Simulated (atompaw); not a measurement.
## LDA (PW92) PAW (atompaw) dataset for copper, scalar-relativistic all-electron reference.

* Element: copper
* Generator: atompaw 4.2.0.5
* Type: PAW
* Functional: LDA (PW92)
* Relativity: scalar-relativistic
* Frozen core: [Ne] 3s2
* Valence charge: 17
* Reference configuration: 3p6 3d10 4s0 4p1
* Partial waves: 4s (bound, empty): rc 2.15 bohr; 4s channel at 2.2 Ry: rc 2.30 bohr; 3p (bound): rc 0.80 bohr; 4p (bound): rc 2.30 bohr; 3d (bound): rc 0.80 bohr; 3d channel at 1.05 Ry: rc 0.80 bohr; 4f channel at 0.35 Ry: rc 2.30 bohr; 4f channel at 2 Ry: rc 2.30 bohr
* Local potential: bessel scheme, radius 1.95 bohr
* Core correction: smooth core density matched at 1.25 bohr
* Augmentation charge: sinc compensation charge, radius 2.20 bohr; PAW radius 2.30 bohr; waves and projectors: custom polynom2 7 10 vanderbiltortho

All-electron outer shells of the reference configuration (LDA (PW92), scalar-relativistic, ld1.x):

| shell | level (eV) | outermost node (bohr) | outermost maximum (bohr) |
| --- | --- | --- | --- |
| 2p | -918.38 | – | 0.16 |
| 3s | -116.25 | 0.29 | 0.61 |
| 3p | -74.15 | 0.26 | 0.62 |
| 3d | -7.41 | – | 0.60 |
| 4s | -6.31 | 0.89 | 2.19 |
| 4p | -1.85 | 0.97 | 3.26 |

Task: Is a potential produced?

Result: No. atompaw 4.2.0.5 stopped with "atompaw: The overlap operator has at least one negative eigenvalue!": the overlap operator built from these waves and projectors is not positive definite.

Cost: the atompaw run behind this lasted 11 s of wall time on one thread (processor not recorded).
